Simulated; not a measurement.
**Worked example: C2H3ClO + Sn(CH3)3I → C2H3IO + Sn(CH3)3Cl**

Species: C2H3ClO (acetyl chloride) `CC(=O)Cl`, singlet; Sn(CH3)3I (iodotrimethylstannane), singlet; C2H3IO `CC(=O)I`, singlet; Sn(CH3)3Cl, singlet. The partners trade Cl for I: C–Cl and Sn–I bonds give way to C–I and Sn–Cl.

Shapes, held fixed at every level: PBE0-D4/def2-TZVP. Programs: an electronic-structure code. The zero-point and thermal change to 298 K, harmonic and unscaled (PBE0-D4/def2-TZVP), is -1.2 kJ/mol.

At CCSD(T)/def2-TZVPP; 1 Eh = 2625.50 kJ/mol:

```
   species  energy (Eh)
   C2H3ClO  -612.737375
 Sn(CH3)3I  -630.377348
    C2H3IO  -450.145501
Sn(CH3)3Cl  -792.964351
```

Problem. Work out ΔH(298 K) of the reaction at this level.

Solution. 
1. Products less reactants: (-450.145501) + (-792.964351) − [(-612.737375) + (-630.377348)] = 0.004871 Eh = +12.8 kJ/mol.
2. With the thermal change: +12.8 + (-1.2) = +11.6 kJ/mol.

Other levels give +8.9 (B3LYP-D4/def2-TZVPP) to +22.3 kJ/mol (CCSD(T)/def2-SVP). No measured value is set beside it here. For atoms past krypton def2 sets carry core potentials with scalar relativity. Outer-core shells of I, Sn are correlated, in sets that cover them unevenly.

Timing: 24 timed runs behind this (inputs of 7 to 14 atoms) took 1.1 s to 4.2 min of wall time each (median 9 s), on 2 to 4 threads of AMD EPYC 7R13 or Arm Neoverse V1, plus one NVIDIA H100 GPU for 12 of the runs. The hosts and some GPUs were shared with other jobs. The program was a development build.
